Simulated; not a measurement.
Ra XLIX, configuration [Kr] 4d4 (the NIST ground configuration).

Method: Dirac Kohn-Sham, PBE, spin-unpolarised, spherical densities, finite nucleus; open shells fill j = l - 1/2 first; Fermi nuclear charge, rms radius 5.7211 fm; computed with a radial shooting solver on a logarithmic mesh with Libxc functionals.

Energy parts (eV):
part                       energy
total                  -637596.94
kinetic                 771533.58
electron-nucleus      -1531890.41
Hartree                 132124.84
exchange-correlation     -9364.95

Orbitals (lengths in bohr, moments of r in powers of bohr; <r^-3> diverges for s and p1/2; r(max) is where P^2 peaks; r(90%) holds 90 % of the orbital's charge):
| orbital | occ. | eigenvalue (eV) | r(max) | <r^-3> | r(90%) | <r^4> | small-component weight |
|---|---|---|---|---|---|---|---|
| 1s1/2 | 2 | -106287.4 | 0.008784 | - | 0.0269 | 2.478e-07 | 1.15e-01 |
| 2s1/2 | 2 | -21463.34 | 0.05190 | - | 0.0953 | 0.00003428 | 2.68e-02 |
| 2p1/2 | 2 | -20770.46 | 0.03743 | - | 0.0828 | 0.00001983 | 2.70e-02 |
| 2p3/2 | 4 | -17693.75 | 0.04585 | 30110 | 0.0956 | 0.00003494 | 2.32e-02 |
| 3s1/2 | 2 | -7049.182 | 0.1455 | - | 0.229 | 0.001168 | 9.35e-03 |
| 3p1/2 | 2 | -6738.953 | 0.1350 | - | 0.221 | 0.0009922 | 9.29e-03 |
| 3p3/2 | 4 | -6020.630 | 0.1514 | 7548 | 0.244 | 0.001475 | 8.23e-03 |
| 3d3/2 | 4 | -5527.061 | 0.1168 | 1334 | 0.218 | 0.0009302 | 8.07e-03 |
| 3d5/2 | 6 | -5377.064 | 0.1212 | 1054 | 0.224 | 0.001043 | 7.80e-03 |
| 4s1/2 | 2 | -3213.565 | 0.3111 | - | 0.448 | 0.01767 | 4.01e-03 |
| 4p1/2 | 2 | -3075.741 | 0.3056 | - | 0.447 | 0.01726 | 3.93e-03 |
| 4p3/2 | 4 | -2845.284 | 0.3322 | 2502 | 0.481 | 0.02322 | 3.59e-03 |
| 4d3/2 | 4 | -2630.046 | 0.3150 | 437.5 | 0.472 | 0.02117 | 3.43e-03 |
| 4d5/2 | 0 | -2582.236 | 0.3222 | 341.3 | 0.482 | 0.02288 | 3.34e-03 |

The highest occupied level is 4d3/2 at -2630.0 eV. For comparison, the ionisation energy in NIST's Atomic Spectra Database is 2662 eV (theoretical). In exact Kohn-Sham theory the highest level is minus the ionisation energy, but local and semilocal functionals leave it too shallow, through self-interaction and a potential that decays too fast; potentials with the right tail come closer. Summed over all electrons, <r^2> = 1.943 bohr^2, which gives a Langevin (diamagnetic) susceptibility term of -1.54 x 10^-6 cm^3/mol. The electron density at the nucleus is 4.436e+06 e/bohr^3.

Beside tabulated values, note that spin-unpolarised runs miss the spin-polarisation part of the exchange energy of open shells.

The calculation behind this took 0.14 s of wall time on one thread (processor not recorded).
